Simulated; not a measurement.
Ideal-gas functions of AlFH$_{4}$OSi$_{2}$ (`O[Si]1(F)[AlH][SiH2]1`) at 400 K and 1 bar, from a frequency run at PBE0-D4/def2-TZVP.

Molar mass 122.18 g/mol, point group C1 (symmetry number 1), electronic degeneracy 1, moments of inertia 149.06, 293.918, 322.374 u Å². Harmonic wavenumbers (cm⁻¹, unscaled): 106, 155, 178, 221, 274, 342, 365, 387, 441, 465, 511, 544, 613, 789, 880, 923, 997, 1754, 1905, 2121, 3903.

Use S(trans) = R[1.5 ln M + 2.5 ln T − 1.1517]; rotational temperatures θ = 24.2544 K / I; S(rot) = R[ln(√π/σ · √(T³/θAθBθC)) + 1.5]; for each mode x = 1.438777 ν̃/T, S = R[x/(eˣ − 1) − ln(1 − e⁻ˣ)] and H = RT x/(eˣ − 1); 1 cm⁻¹ = 0.0119627 kJ/mol; R = 8.31446 J/(mol·K).

Problem. By hand: the entropy, in J/(mol·K).

Solution. Translation 174.9. Rotation: θ = 0.1627, 0.0825, 0.0752 K, giving 120.6. Vibration, mode by mode: 16.38, 13.28, 12.16, 10.44, 8.76, 7.10, 6.62, 6.20, 5.30, 4.94, 4.33, 3.94, 3.24, 1.97, 1.52, 1.34, 1.08, 0.11, 0.07, 0.03, 0.00, in all 108.8. Electronic 0.0. Sum 404.3 J/(mol·K).

Problem. By hand: H − E and G − E in kJ/mol, counted from the electronic energy.

Solution. Zero-point energy ½ × 17874 × 0.0119627 = 106.9; thermal vibration 24.2; translation, rotation and pV give 4 RT = 13.3. H − E = 144.4 kJ/mol, and G − E = 144.4 − 400 × 404.3/1000 = -17.3 kJ/mol.

Vibration gives 27 % of the entropy, 16.4 J/(mol·K) of it from the mode under 150 cm⁻¹: soft modes count most, and the harmonic formula is weakest for them. The sum counts one conformer and one mirror image; others add a mixing term.

Wall-clock times of runs on this molecule (9 atoms): PBE0-D4/def2-TZVP relaxation, 36 s; PBE0-D4/def2-TZVP vibrational analysis, 98 s. They ran on 4 threads (processor not recorded). The program was a development build.
